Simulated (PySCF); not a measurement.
# Correlation energy of Po²⁺ (polonium, charge +2)

[Xe] 4f14 5d10 6s1 6p3, high-spin 5S determinant (an excited configuration). Calculation: PySCF 2.14, in x2c-TZVPPall (11s7p6d3f, 83 functions); scalar relativity by spin-free X2C-1e. Frozen: [Kr] 4d10 4f14; 22 electrons correlated.

```tsv
level	correlation energy (mhartree)
CCSD	-422.09
(T)	-5.45
CCSD(T)	-427.54
```

Diagnostics: T1 = 0.0036, D1 = 0.0107, largest double amplitude 0.030.

**Question.** Is a single reference adequate?

**Answer.** Yes, within this model without spin-orbit coupling: T1 lies below 0.03 and no double amplitude reaches 0.07.

This basis was not built for core-valence correlation, so the inner-shell part is incomplete.

Spin-orbit coupling is strong in this species, so the high-spin LS determinant is a model state.
